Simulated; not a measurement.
```yaml
crystal:
  periodic: [false, false, false]
  atoms:
    - {symbol: C, position_ang: [0.783264, 0.842763, 0.855770]}
    - {symbol: O, position_ang: [0.314312, 0.020218, -0.234356]}
    - {symbol: C, position_ang: [0.386428, -1.379766, 0.111594]}
    - {symbol: B, position_ang: [-1.038079, 0.510406, -0.976381]}
    - {symbol: Cl, position_ang: [-0.733811, 2.229593, -1.466658]}
    - {symbol: Cl, position_ang: [-2.364340, 0.333687, 0.266339]}
    - {symbol: Cl, position_ang: [-1.239288, -0.586370, -2.406432]}
    - {symbol: H, position_ang: [1.801592, 0.529667, 1.079619]}
    - {symbol: H, position_ang: [0.760513, 1.870999, 0.512224]}
    - {symbol: H, position_ang: [0.127822, 0.707350, 1.716943]}
    - {symbol: H, position_ang: [0.084451, -1.941131, -0.765594]}
    - {symbol: H, position_ang: [-0.283754, -1.578832, 0.948747]}
    - {symbol: H, position_ang: [1.421392, -1.593284, 0.373085]}
basis:
  gaussian: {orbitals: def2-SVPD}
total_charge: 1
magnetization: {spin_polarized: true, initial_magnetization: 1}
hamiltonian: {xc: {name: HF}}
correlation: {method: mp2, frozen_orbitals: {C: 9}}
output: {forces: true}
```

```sh
$ dft run in.yaml --threads 4 --pin off --events-out ev --progress --plain --max-ram 11315MiB
```

Shortened log:

```
Functional definition: HF
Error: "frozen_orbitals" has no count for O
```

**Question.** Something in this input is off. What?

**Answer.** Frozen orbitals are typed for one element alone, and the program wants a count for each. The program refused the input.
